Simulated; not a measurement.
Stepwise reaction of `[CH3][Al]([SiH3])[SiH3]` with hydrogen chloride, as a gas-phase model of exchange steps in deposition or etching. ΔE in kJ/mol.

Calculated with an electronic-structure code (gas phase, PBE0-D4/def2-TZVP geometries, no zero-point term in ΔE). CCSD(T)/CBS is the MP2 limit (def2-TZVPP, def2-QZVPP) plus CCSD(T) − MP2 in def2-TZVPP, frozen cores. This one scheme is used for every species. Functionals use def2-TZVPP. B3LYP here is the variant with VWN-RPA as its local correlation; programs differ in this.

| step | reaction | PBE-D4 | B3LYP-D4 | ωB97M-V | CCSD(T)/CBS |
| --- | --- | --- | --- | --- | --- |
| 1 | `[CH3][Al]([SiH3])[SiH3]` + HCl → `[CH3][Al]([SiH3])[Cl]` + SiH₄ | -151.3 | -170.3 | -175.6 | -169.7 |
| 2 | `[CH3][Al]([SiH3])[Cl]` + HCl → `[CH3][Al]([Cl])[Cl]` + SiH₄ | -143.1 | -161.2 | -167.1 | -161.7 |

Question: By hand: ΔE of the 2 steps together at CCSD(T)/CBS.

Answer: (-169.7) + (-161.7) = -331.4 kJ/mol, or -165.7 kJ/mol a step.

In ΔE each step is higher than the one before. All are downhill at CCSD(T)/CBS. PBE-D4 differs from CCSD(T)/CBS by 18.4 to 18.6 kJ/mol a step. Isolated molecules leave out the surface, adducts and barriers. Largest T1 diagnostic: 0.013.

Wall-clock times of runs on species here: PBE0-D4/def2-TZVP vibrational analysis (5 runs), 1.5 to 89 s each. They ran on 2 to 4 threads of AMD EPYC 7R13 or Arm Neoverse V2 (where recorded), plus one NVIDIA H100 GPU for one of the runs. Some shared hosts and GPUs; development build.
